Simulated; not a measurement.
Reaction (ligand exchange at a B–O bond): `N=COBN` + NH₃ → `NBN` + `N=CO`

Computed with an electronic-structure code on PBE0-D4/def2-TZVP structures; ΔE is electronic, products minus reactants. CBS: MP2 limit from def2 TZ/QZ plus the TZ coupled-cluster correction, frozen cores. This one scheme is used for every species. DFT in def2-TZVPP. B3LYP here is the variant with VWN-RPA as its local correlation; programs differ in this. One conformer a species, not always the lowest.

Question: Is it downhill or uphill in electronic energy at CCSD(T)/CBS, and by how much? (An estimate is asked.)

Answer: Computed: Uphill: ΔE = +15.1 kJ/mol.

Question: What do these levels give: r2SCAN-D4, B3LYP-D4, ωB97M-V, B2PLYP, r2SCAN, PBE0, B3LYP, BHLYP, LC-ωPBE, CCSD/def2-SVP, CCSD(T)/def2-SVP, SCS-MP2/def2-QZVPP? (Estimate.)

Answer: Computed: r2SCAN-D4 9.6, B3LYP-D4 12.8, ωB97M-V 10.8, B2PLYP 10.9, r2SCAN 8.6, PBE0 5.3, B3LYP 7.6, BHLYP 10.0, LC-ωPBE 3.6, CCSD/def2-SVP 14.8, CCSD(T)/def2-SVP 16.8, SCS-MP2/def2-QZVPP 13.3 kJ/mol.

Largest T1 diagnostic among the species: 0.014.

The D4 term adds +5.1 kJ/mol with B3LYP and +2.9 kJ/mol with PBE0; it sums over pairs of atoms, weighted by their polarisabilities, and B3LYP, whose exchange is more repulsive, gets the larger term. Leaving LDA and LC-ωPBE aside and taking each functional with its dispersion term where it has one, the values, not all of them listed here, spread over 6.9 kJ/mol, from PBE-D4 to B97M-V. LDA lies +3.5 kJ/mol from PBE without D4.

Wall times of runs on species here (4 to 10 atoms): LC-wPBE/def2-TZVPP single point (3 runs), 0.75 to 3.4 s each; B3LYP-D4/def2-TZVPP single point (4 runs), 0.83 to 5.5 s each; PBE0-D4/def2-TZVP relaxation (4 runs), 2.4 to 41 s each; CCSD(T)/def2-QZVPP single point (2 runs), 10 s to 9.2 min each. They ran on 2 threads of various AMD EPYC and Arm Neoverse processors (where recorded). Some hosts were shared, so the times are rough. The program was a development build.
